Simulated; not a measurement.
Two structures of CH$_{7}$GeNO, singlet, reached by relaxing down either side of one saddle point (PBE0-D4/def2-TZVP). Energies are electronic, without zero-point energy. Program: an electronic-structure code. Basis: def2-TZVPP and def2-QZVPP. Cores are frozen in the correlated methods. Filled d shells of the heavier atoms are correlated. The def2 sets are not built for correlating such inner shells, so the correlated values are less sure here. Extrapolation: Hartree–Fock as exp(−7.88 √X), correlation as X^−2.97. First:

```
11
angstrom
Ge 0.4852 0.9181 0.7132
O 2.1657 1.3804 0.3606
N 0.1596 -0.6475 -0.1706
C -1.1717 -1.0039 -0.6172
H 0.6802 -1.4420 0.1706
H 0.4709 0.8573 2.2512
H -0.5353 1.9247 0.1465
H 2.3574 1.2862 -0.5759
H -1.6769 -0.1162 -1.0067
H -1.1201 -1.7272 -1.4369
H -1.8149 -1.4298 0.1650
```

Second:

```xyz
11
angstrom
Ge -0.1422 1.1482 0.4509
O 2.1425 0.3089 0.3037
N -0.7181 0.0889 -0.7586
C -1.3574 -1.1632 -0.4215
H 1.8031 -0.1902 -0.4542
H -0.2478 0.9555 1.9793
H 0.3484 2.5305 0.0163
H 2.8107 0.9074 -0.0469
H -2.3830 -1.1796 -0.8122
H -0.8369 -1.9992 -0.9079
H -1.4192 -1.4071 0.6511
```

(1) Which bonds change from the first to the second?

(2) Give the saddle point's structure and its height above each. (Judge from chemistry; the value comes from the calculation.)

The T1 diagnostic stays at or below 0.017.

Answers

(1) CH₇GeNO ([CH3][NH][GeH2][OH]) → CH₅GeN ([CH3][N][GeH2]) + H₂O; bonds formed: O2–H5; bonds broken: Ge1–O2, N3–H5.

(2) The calculation gives: 58.40 kcal/mol above the first and 4.17 kcal/mol above the second (CCSD(T) at an estimated basis limit (MP2 extrapolated from triple and quadruple zeta, plus CCSD(T) − MP2 in triple zeta)).
Ge1  (0.046, 1.124, 0.521)
O2  (1.971, 0.386, 0.270)
N3  (-0.279, -0.141, -0.636)
C4  (-1.250, -1.191, -0.438)
H5  (1.362, -0.193, -0.362)
H6  (-0.260, 1.058, 2.036)
H7  (0.387, 2.558, 0.074)
H8  (2.589, 0.917, -0.248)
H9  (-2.223, -0.949, -0.886)
H10  (-0.902, -2.100, -0.943)
H11  (-1.442, -1.469, 0.611)
(Å)

Labels in which every atom is bracketed show which atoms are joined, not bond orders.

For scale, one of the runs: CCSD(T)/def2-TZVPP, 239 basis functions, launched by `dft run in.yaml --threads 8 --pin off --events-out ev --progress --plain --max-ram 19148MiB`. The run took 120 s on 8 CPU threads of an Arm Neoverse V1 (shared host), with 4.8 GiB of host memory at its peak.
